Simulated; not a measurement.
Reaction (ligand exchange at the Si–N bond): `C[Si](C)(N)F` + H₂S → `C[Si](C)(F)S` + NH₃

Computed with an electronic-structure code on PBE0-D4/def2-TZVP structures; ΔE is electronic, products minus reactants. CCSD(T)/CBS adds triple-zeta CCSD(T) − MP2 to the extrapolated MP2 energy (def2 sets, frozen cores). This one scheme is used for every species. DFT in def2-TZVPP. B3LYP here is the variant with VWN-RPA as its local correlation; programs differ in this. HSE06 is defined as in plane-wave codes. Each species was taken in one conformer, which may not be the lowest.

| level | ΔE (kcal/mol) | difference from CCSD(T)/CBS |
| --- | --- | --- |
| LDA (SPW92) | 1.8 | 0.5 |
| PBE-D4 | -0.4 | -1.7 |
| BLYP-D4 | 1.4 | 0.1 |
| r2SCAN-D4 | 0.8 | -0.5 |
| B97M-V | 0.8 | -0.5 |
| PBE0-D4 | 0.2 | -1.1 |
| B3LYP-D4 | 1.8 | 0.5 |
| r2SCANh-D4 | 1.0 | -0.3 |
| r2SCAN0-D4 | 1.2 | -0.1 |
| HSE06-D4 | 0.1 | -1.2 |
| CAM-B3LYP-D4 | 3.2 | 1.9 |
| ωB97X-V | 1.8 | 0.5 |
| ωB97M-V | 1.9 | 0.6 |
| B2PLYP | 2.2 | 0.9 |
| PBE-QIDH | 1.0 | -0.3 |
| PBE | 0.0 | -1.3 |
| revPBE | -0.5 | -1.8 |
| BLYP | 2.1 | 0.8 |
| r2SCAN | 0.9 | -0.4 |
| PBE0 | 0.6 | -0.7 |
| B3LYP | 2.5 | 1.2 |
| r2SCANh | 1.1 | -0.2 |
| r2SCAN0 | 1.3 | 0.0 |
| HSE06 | 0.6 | -0.7 |
| BHLYP | 3.4 | 2.1 |
| CAM-B3LYP | 3.7 | 2.4 |
| LC-ωPBE | 2.1 | 0.8 |
| RPA@PBE/def2-TZVPP | 2.4 | 1.1 |
| HF/def2-SVP | 4.9 | 3.6 |
| MP2/def2-SVP | 2.9 | 1.6 |
| CCSD/def2-SVP | 3.8 | 2.5 |
| CCSD(T)/def2-SVP | 3.4 | 2.1 |
| HF/def2-TZVPP | 4.0 | 2.7 |
| MP2/def2-TZVPP | 1.2 | -0.1 |
| CCSD/def2-TZVPP | 2.6 | 1.3 |
| CCSD(T)/def2-TZVPP | 2.0 | 0.7 |
| HF/def2-QZVPP | 4.2 | 2.9 |
| HF/CBS(def2) | 4.2 | 2.9 |
| MP2/CBS(def2) | 0.5 | -0.8 |
| CCSD/CBS(def2) | 1.9 | 0.6 |
| CCSD(T)/CBS | 1.3 | 0 |

Largest T1 diagnostic among the species: 0.011.

At CCSD(T), def2-SVP lies +2.1 kcal/mol from the extrapolated value and def2-TZVPP +0.7 kcal/mol. The D4 term adds −0.7 kcal/mol with B3LYP and −0.4 kcal/mol with PBE0; it sums over pairs of atoms, weighted by their polarisabilities, and B3LYP, whose exchange is more repulsive, gets the larger term. Leaving LDA and LC-ωPBE aside and taking each functional with its dispersion term where it has one, the values, not all of them listed here, spread over 3.8 kcal/mol, from revPBE-D4 to CAM-B3LYP-D4. LDA lies +1.8 kcal/mol from PBE without D4.

CCSD(T)/CBS has its own doubt, a few kJ/mol and more with outer-core shells, so smaller differences from it don't rank the levels.

Wall-clock times of runs on species here (3 to 13 atoms): BLYP-D4/def2-TZVPP single point (4 runs), 0.2 to 2.4 s each on 2 to 4 threads; CAM-B3LYP-D4/def2-TZVPP single point (4 runs), 0.25 to 4.1 s each on 2 to 4 threads; CCSD(T)/def2-SVP single point (4 runs), 0.15 to 6 s each on 2 to 4 threads; B97M-V/def2-TZVPP single point (4 runs), 0.55 to 11 s each on 2 to 4 threads; CCSD(T)/def2-QZVPP single point (2 runs), 8 to 10 s each on 2 threads; PBE0-D4/def2-TZVP vibrational analysis (4 runs), 2.9 s to 3 min each on 2 to 4 threads. They ran on various AMD EPYC, Arm Neoverse and Intel Xeon processors (where recorded). Some hosts were shared, and the program was a development build.
